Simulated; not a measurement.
Relaxation of C2H8F2Si2 (drawn as FC[SiH]([SiH3])CF). Method: PBE0/def2-TZVP, restricted as run.

Input:
```yaml
crystal:
  periodic: [false, false, false]
  atoms:
    - { symbol: Si, position_ang: [1.8893, -0.3407, 0.497] }
    - { symbol: Si, position_ang: [-0.0472, -0.0395, -0.5738] }
    - { symbol: C, position_ang: [-0.7147, 1.6613, -0.1897] }
    - { symbol: C, position_ang: [-1.2731, -1.3336, -0.0184] }
    - { symbol: F, position_ang: [0.1805, 2.6182, -0.6274] }
    - { symbol: F, position_ang: [-1.4858, -1.2169, 1.3418] }
    - { symbol: H, position_ang: [1.6664, -0.2147, 1.9448] }
    - { symbol: H, position_ang: [2.4107, -1.6815, 0.1932] }
    - { symbol: H, position_ang: [2.8535, 0.678, 0.0561] }
    - { symbol: H, position_ang: [0.1705, -0.1641, -2.0223] }
    - { symbol: H, position_ang: [-0.8595, 1.7632, 0.9054] }
    - { symbol: H, position_ang: [-1.6866, 1.8011, -0.7059] }
    - { symbol: H, position_ang: [-2.2322, -1.1878, -0.5563] }
    - { symbol: H, position_ang: [-0.8719, -2.3428, -0.2446] }
basis:
  gaussian: { orbitals: def2-TZVP }
hamiltonian:
  xc: pbe0
magnetization:
  spin_polarized: false
relax:
  f_tol: 0.004
  max_steps: 150
  escape_saddle: false
```

Output:

```
[...]
relax step   5: F+E_penalty+E_count = -23382.03024938 eV  Δ(F+E_penalty+E_count) = -1.275e-3 eV  max|allowed force component| = 1.943e-2 eV/Å  Δτ_max = 0.0505 Å  (30 SCF iters, accepted)
these checks for a lower state are left out or cut short: starts, cluster_reference, orbital_swaps, neighbouring_geometries, increment
integrals: 0.20 GiB planned
1560 factors; their error is unknown
mean field: 1.69 GiB planned
mean field -23382.03061137 eV, -859.2737760583 hartree, gradient 2.1e-5 eV, S^2 0.000000; 0 other end points of the search recorded, 0 dependent functions left out
the calculation of the forces begins
reference -23382.03064845 eV, -859.2737774209 hartree; 33, 33 occupied and 213, 213 virtual orbitals, 1560 factors
relax step   6: F+E_penalty+E_count = -23382.03061137 eV  Δ(F+E_penalty+E_count) = -3.620e-4 eV  max|allowed force component| = 1.118e-1 eV/Å  Δτ_max = 0.0942 Å  (30 SCF iters, accepted)
these checks for a lower state are left out or cut short: starts, cluster_reference, orbital_swaps, neighbouring_geometries, increment
integrals: 0.20 GiB planned
1560 factors; their error is unknown
mean field: 1.68 GiB planned
mean field -23382.03128874 eV, -859.2738009513 hartree, gradient 2.1e-5 eV, S^2 0.000000; 0 other end points of the search recorded, 0 dependent functions left out
the calculation of the forces begins
reference -23382.03132582 eV, -859.2738023139 hartree; 33, 33 occupied and 213, 213 virtual orbitals, 1560 factors
relax step   7: F+E_penalty+E_count = -23382.03128874 eV  Δ(F+E_penalty+E_count) = -6.774e-4 eV  max|allowed force component| = 4.911e-2 eV/Å  Δτ_max = 0.0179 Å  (30 SCF iters, accepted)
these checks for a lower state are left out or cut short: starts, cluster_reference, orbital_swaps, neighbouring_geometries, increment
integrals: 0.20 GiB planned
1560 factors; their error is unknown
mean field: 1.68 GiB planned
mean field evaluation 64: about -23382.0316 eV, gradient 1.3e-4 eV
mean field -23382.03163875 eV, -859.2738138139 hartree, gradient 2.1e-5 eV, S^2 0.000000; 0 other end points of the search recorded, 0 dependent functions left out
the calculation of the forces begins
reference -23382.03167589 eV, -859.2738151786 hartree; 33, 33 occupied and 213, 213 virtual orbitals, 1560 factors
relax step   8: F+E_penalty+E_count = -23382.03163875 eV  Δ(F+E_penalty+E_count) = -3.500e-4 eV  max|allowed force component| = 5.628e-3 eV/Å  Δτ_max = 0.0253 Å  (30 SCF iters, accepted)
these checks for a lower state are left out or cut short: starts, cluster_reference, orbital_swaps, neighbouring_geometries, increment
integrals: 0.20 GiB planned
1560 factors; their error is unknown
mean field: 1.68 GiB planned
mean field -23382.03190031 eV, -859.2738234258 hartree, gradient 2.1e-5 eV, S^2 0.000000; 0 other end points of the search recorded, 0 dependent functions left out
the calculation of the forces begins
reference -23382.03193754 eV, -859.2738247942 hartree; 33, 33 occupied and 213, 213 virtual orbitals, 1560 factors
relax step   9: F+E_penalty+E_count = -23382.03190031 eV  Δ(F+E_penalty+E_count) = -2.616e-4 eV  max|allowed force component| = 2.433e-2 eV/Å  Δτ_max = 0.0595 Å  (29 SCF iters, accepted)
these checks for a lower state are left out or cut short: starts, cluster_reference, orbital_swaps, neighbouring_geometries, increment
integrals: 0.20 GiB planned
1560 factors; their error is unknown
mean field: 1.69 GiB planned
mean field -23382.03196674 eV, -859.2738258670 hartree, gradient 2.1e-5 eV, S^2 0.000000; 0 other end points of the search recorded, 0 dependent functions left out
the calculation of the forces begins
reference -23382.03200398 eV, -859.2738272359 hartree; 33, 33 occupied and 213, 213 virtual orbitals, 1560 factors
relax step  10: F+E_penalty+E_count = -23382.03196674 eV  Δ(F+E_penalty+E_count) = -6.643e-5 eV  max|allowed force component| = 2.265e-2 eV/Å  Δτ_max = 0.0212 Å  (30 SCF iters, accepted)
these checks for a lower state are left out or cut short: starts, cluster_reference, orbital_swaps, neighbouring_geometries, increment
integrals: 0.20 GiB planned
1560 factors; their error is unknown
mean field: 1.68 GiB planned
mean field -23382.03201706 eV, -859.2738277165 hartree, gradient 2.1e-5 eV, S^2 0.000000; 0 other end points of the search recorded, 0 dependent functions left out
the calculation of the forces begins
reference -23382.03205431 eV, -859.2738290853 hartree; 33, 33 occupied and 213, 213 virtual orbitals, 1560 factors
relax step  11: F+E_penalty+E_count = -23382.03201706 eV  Δ(F+E_penalty+E_count) = -5.033e-5 eV  max|allowed force component| = 8.559e-3 eV/Å  Δτ_max = 0.0047 Å  (31 SCF iters, accepted)
these checks for a lower state are left out or cut short: starts, cluster_reference, orbital_swaps, neighbouring_geometries, increment
integrals: 0.20 GiB planned
1560 factors; their error is unknown
mean field: 1.69 GiB planned
mean field -23382.03195021 eV, -859.2738252598 hartree, gradient 2.1e-5 eV, S^2 0.000000; 0 other end points of the search recorded, 0 dependent functions left out
the calculation of the forces begins
reference -23382.03198745 eV, -859.2738266284 hartree; 33, 33 occupied and 213, 213 virtual orbitals, 1560 factors
relax step  12: F+E_penalty+E_count = -23382.03195021 eV  Δ(F+E_penalty+E_count) = +6.685e-5 eV  max|allowed force component| = 1.777e-2 eV/Å  Δτ_max = 0.0060 Å  (31 SCF iters, rejected (line search))
these checks for a lower state are left out or cut short: starts, cluster_reference, orbital_swaps, neighbouring_geometries, increment
integrals: 0.20 GiB planned
1560 factors; their error is unknown
mean field: 1.68 GiB planned
mean field evaluation 96: about -23381.9566 eV, gradient 3.9e-1 eV
mean field -23382.03203051 eV, -859.2738282107 hartree, gradient 2.1e-5 eV, S^2 0.000000; 0 other end points of the search recorded, 0 dependent functions left out
the calculation of the forces begins
reference -23382.03206775 eV, -859.2738295794 hartree; 33, 33 occupied and 213, 213 virtual orbitals, 1560 factors
relax step  13: F+E_penalty+E_count = -23382.03203051 eV  Δ(F+E_penalty+E_count) = -1.345e-5 eV  max|allowed force component| = 1.006e-3 eV/Å  Δτ_max = 0.0030 Å  (31 SCF iters, accepted)
these checks for a lower state are left out or cut short: starts, cluster_reference, orbital_swaps, neighbouring_geometries, increment
integrals: 0.20 GiB planned
1560 factors; their error is unknown
mean field: 1.69 GiB planned
mean field -23382.03203381 eV, -859.2738283320 hartree, gradient 2.1e-5 eV, S^2 0.000000; 0 other end points of the search recorded, 0 dependent functions left out
the calculation of the forces begins
reference -23382.03207106 eV, -859.2738297009 hartree; 33, 33 occupied and 213, 213 virtual orbitals, 1560 factors
relax step  14: F+E_penalty+E_count = -23382.03203381 eV  Δ(F+E_penalty+E_count) = -3.302e-6 eV  max|allowed force component| = 1.521e-3 eV/Å  Δτ_max = 0.0059 Å  (31 SCF iters, accepted)
integrals: 0.20 GiB planned
1560 factors; their error is unknown
mean field: 1.69 GiB planned
mean field evaluation 128: about -23382.0320 eV, gradient 3.9e-5 eV
mean field -23382.03203381 eV, -859.2738283320 hartree, gradient 6.2e-5 eV, S^2 0.000000; 1 other end points of the search recorded, 0 dependent functions left out
the calculation of the forces begins
reference -23382.03207106 eV, -859.2738297009 hartree; 33, 33 occupied and 213, 213 virtual orbitals, 1560 factors
Total energy: -23382.03207106 eV, -859.2738297009 hartree
Atom 0 at     2.005621    -0.331686     0.513815 Å, force     0.000293    -0.000331    -0.000106 eV/Å
Atom 1 at    -0.044120    -0.035055    -0.583389 Å, force    -0.000238     0.000160     0.001064 eV/Å
Atom 2 at    -0.779507     1.673801    -0.189028 Å, force     0.001008     0.001521     0.000121 eV/Å
Atom 3 at    -1.313648    -1.348892    -0.049960 Å, force    -0.000120     0.000285    -0.000446 eV/Å
Atom 4 at     0.168405     2.671173    -0.396980 Å, force    -0.001373    -0.001046    -0.000091 eV/Å
Atom 5 at    -1.495073    -1.311574     1.330812 Å, force     0.000489     0.000457     0.000405 eV/Å
Atom 6 at     1.870100    -0.022117     1.961387 Å, force    -0.000183     0.000102    -0.000221 eV/Å
Atom 7 at     2.443505    -1.746598     0.363763 Å, force    -0.000159     0.000036     0.000049 eV/Å
Atom 8 at     3.041812     0.553168    -0.079245 Å, force    -0.000072    -0.000125    -0.000032 eV/Å
Atom 9 at     0.124043    -0.180448    -2.058240 Å, force     0.000389     0.000022    -0.000019 eV/Å
Atom 10 at    -1.104817     1.722252     0.855349 Å, force     0.000076    -0.000341    -0.000403 eV/Å
Atom 11 at    -1.646247     1.893143    -0.821842 Å, force     0.000138    -0.000175     0.000243 eV/Å
Atom 12 at    -2.288152    -1.181473    -0.522156 Å, force    -0.000159    -0.000296    -0.000257 eV/Å
Atom 13 at    -0.982020    -2.355494    -0.324386 Å, force    -0.000090    -0.000268    -0.000308 eV/Å
Dipole moment:    -0.233229    -0.228031    -0.240615 e Å
```

Vibrations at the relaxed geometry, end of the output:

```
Atom 6 at     1.870100    -0.022117     1.961387 Å, force    -0.000189     0.000089    -0.000226 eV/Å
Atom 7 at     2.443505    -1.746598     0.363762 Å, force    -0.000175     0.000064     0.000069 eV/Å
Atom 8 at     3.041812     0.553168    -0.079245 Å, force    -0.000100    -0.000152    -0.000019 eV/Å
Atom 9 at     0.124043    -0.180448    -2.058240 Å, force     0.000418     0.000018    -0.000012 eV/Å
Atom 10 at    -1.104817     1.722252     0.855348 Å, force     0.000096    -0.000352    -0.000438 eV/Å
Atom 11 at    -1.646247     1.893143    -0.821842 Å, force     0.000099    -0.000205     0.000273 eV/Å
Atom 12 at    -2.288152    -1.181473    -0.522156 Å, force    -0.000117    -0.000301    -0.000323 eV/Å
Atom 13 at    -0.982020    -2.355494    -0.324386 Å, force    -0.000116    -0.000271    -0.000358 eV/Å
Dipole moment:    -0.233234    -0.228038    -0.240616 e Å
Vibrations: 49.15 57.03 81.92 89.81 133.97 159.00 257.97 351.60 409.68 485.12 518.34 605.06 671.96 679.22 791.00 796.61 848.74 893.46 936.05 937.76 1053.44 1059.77 1241.23 1245.68 1307.23 1311.98 1463.35 1465.94 2199.13 2215.76 2229.37 2236.18 3041.19 3042.57 3094.52 3097.23 cm⁻¹, zero-point energy 2.545274 eV
```

Outcome: the intended bonds are there; minimum. Another start of this set ends 466.7 kJ/mol lower at this level (C[Si](C)(F)[SiH2]F; Cs). Bonds are judged by distance (1.2 times the sum of covalent radii, 1.32 for bridging hydrogen, 1.5 where pieces are held stiffly; atoms across a flat four-ring of two O, N, S or halogen bridges, and doubly bridged s-block atoms, are not joined).
